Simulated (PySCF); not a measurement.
# A small calculation by hand: chemical shift, span and skew from a shielding tensor

Al(Cl)2(Me)(OH2) (CH5AlCl2O), SMILES O.[Cl][Al]([CH3])[Cl] (of its parts, which are bonded in the computed structure), neutral, multiplicity 1. Atoms are numbered in the order given.

```xyz
10

Al     0.0806    -0.3701     0.0000
Cl     0.4314     0.7466    -1.7925
Cl     0.4314     0.7466     1.7925
C      0.3609    -2.2844     0.0000
H     -0.0775    -2.7610    -0.8925
H     -0.0775    -2.7610     0.8925
H      1.4386    -2.5198     0.0000
O     -1.8784     0.0080     0.0000
H     -2.0675     0.5558     0.7810
H     -2.0675     0.5558    -0.7810
```

Geometry optimised at ωB97X-D3(BJ)/def2-SVP. The structure was generated by enumeration; whether it is a known compound was not checked.

GIAO shieldings from PBE/pcSseg-1 (PySCF), non-relativistic, no solvent. The symmetric part of the tensor of C4 has the principal values 185.6, 193.5, 195.1 ppm. The same nucleus in TMS has σ = 182.0 ppm at this level (PySCF, at its B3LYP-D3(BJ)/def2-TZVP geometry). Without spin–orbit terms, shifts of atoms bonded to Cl or Br come out too high.

Q: Work out the isotropic shielding, the ¹³C shift against TMS, the span and the skew.

A: 
σ(iso) = (σ11 + σ22 + σ33)/3 = 191.4 ppm. δ = σ(ref) − σ(iso) = 182.0 − (191.4) = -9.4 ppm.
Span Ω = σ33 − σ11 = 9.5 ppm. Skew κ = 3(σ(iso) − σ22)/Ω = -0.66. Tumbling in solution averages the tensor to δ; in a static solid the shielding alone would spread this spin-1/2 line over Ω.
